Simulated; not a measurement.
Charge is removed step by step from the 4f7/2 level of the californium ion Cf2+, starting from [Xe] 4f(5/2: 6, 7/2: 8) 5d10 5f10 6s2 6p6. All-electron calculation, Dirac Kohn-Sham, PBE, spin-unpolarised, spherical densities, finite nucleus; open shells fill j = l - 1/2 first; Fermi nuclear charge, rms radius 5.84 fm (estimated from 0.836 A^(1/3) + 0.57 fm). Program: a radial shooting solver on a logarithmic mesh with Libxc functionals.

| removed (e) | E - E(0) (eV) | eigenvalue (eV) | E minus straight line (eV) |
|---|---|---|---|
| 0 | 0.000 | -518.99 | 0.000 |
| 0.125 | 65.163 | -523.63 | -2.083 |
| 0.25 | 130.91 | -528.31 | -3.583 |
| 0.375 | 197.24 | -533.05 | -4.493 |
| 0.5 | 264.17 | -537.84 | -4.809 |
| 0.625 | 331.71 | -542.68 | -4.523 |
| 0.75 | 399.84 | -547.55 | -3.629 |
| 0.875 | 468.60 | -552.48 | -2.124 |
| 1 | 537.97 | -557.44 | 0.000 |

Removing the whole electron costs 537.97 eV by Delta-SCF, against 518.99 eV from minus the eigenvalue at the starting occupation. Slater's transition state (half an electron removed) gives 537.84 eV. Integrating minus the eigenvalue over the occupation (Janak's theorem) gives 537.97 eV. The mean slope of the eigenvalue, de/dn, is 38.5 eV per electron.

Cost: 9 timed runs behind this took 0.19 s of wall time each, on one thread (processor not recorded).
